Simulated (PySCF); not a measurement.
Compound: C6H13BO.
Geometry (PBE0-D3(BJ)/def2-SVP, Å), atoms numbered from 1 in this order:
```
atom  x, y, z in Å
C1     4.0034    1.4021    0.7862
O2     2.6403    1.1501    0.6695
C3     2.3152    0.2397   -0.3491
C4     0.8118    0.0865   -0.3603
B5     0.1727   -0.2834    1.0357
C6    -1.1171    0.5835    1.2135
C7    -1.3697    1.1821   -0.1789
C8     0.0196    1.3300   -0.8039
H9     4.4275    1.8247   -0.1466
H10    4.5757    0.4862    1.0332
H11    4.1476    2.1318    1.5956
H12    2.7001    0.6095   -1.3241
H13    2.8016   -0.7394   -0.1593
H14    0.5513   -0.7714   -1.0171
H15    0.6139   -1.0991    1.8135
H16   -1.9876    0.1199    1.7024
H17   -0.7749    1.3806    1.9105
H18   -1.9305    2.1304   -0.1622
H19   -1.9712    0.4737   -0.7759
H20   -0.0123    1.4621   -1.8979
H21    0.5199    2.2195   -0.3849
```

Linear response at wB97X-D/def2-SVPD (PySCF, frozen core in the response, non-relativistic).

Static isotropic polarisability: 88.38 au (13.10 Å³), principal values 79.6, 85.6, 100.0 au.

(1) What is the polarisability at 1064 nm and at the sodium D line?

(2) What is the isotropic C6 coefficient between two such molecules, C6 = (3/π)∫α(iω)² dω?

(3) Which effective excitation energy ω̄ makes London's formula C6 = (3/4)α²ω̄ exact here?

(4) What molar refraction at the D line follows from R = (4π/3)·N_A·α′, with α′ the polarisability volume?

(5) The lowest 10 singlets have (eV, f): 5.86, 0.000; 6.33, 0.004; 6.69, 0.004; 7.43, 0.037; 7.65, 0.013; 7.69, 0.035; 7.92, 0.005; 8.12, 0.006; 8.29, 0.015; 8.41, 0.008. What share of the static polarisability do they carry in the sum over states α = Σ f/ω²?

(6) How anisotropic is the static polarisability, by Δα² = ½[(α1 − α2)² + (α2 − α3)² + (α3 − α1)²]?

Answers

(1) 88.99 au at 1064 nm (+0.7 %), 90.42 au at 589.3 nm (+2.3 %). The rise at 589.3 nm is 3.34 times that at 1064 nm; a pure ω² law gives 3.26. The lowest singlet lies at 212 nm, shorter than both wavelengths.

(2) 3429 au (Eh·bohr⁶) by a ten-point quadrature over imaginary frequencies, which is 2050 eV·Å⁶ or 198 J·nm⁶/mol.

(3) ω̄ = 4·C6/(3α²) = 0.585 Eh = 15.9 eV. A one-pole form α(ω) = α/(1 − ω²/ω̄²) fitted to the 1064 nm value gives 14.1 eV. London's choice of the ionisation energy (9.58 eV, ΔSCF at the same level) gives C6 = 2060 au, 40 % too low.

(4) α′ = 13.40 Å³ gives R = 33.80 cm³/mol, for isolated, non-vibrating species.

(5) 1.63 au, 1.8 % of α; the largest term, 0.50 au, is that of the state at 7.43 eV. Their oscillator strengths add up to 0.13. Higher states carry the rest.

(6) Δα = 18.2 au, or 0.21 of the isotropic value.

Hardware: one thread of an Arm Neoverse N1, shared host with 64 logical CPUs at a one-minute load of 61. Cost: 14 min wall, 1.2 GiB resident at most. This is the whole response run at wB97X-D/def2-SVPD, SCF included.

One conformer stands for the species.

The pairwise dispersion term of wB97X-D wasn't added to the energies; at a given geometry it leaves orbitals and properties as they are.
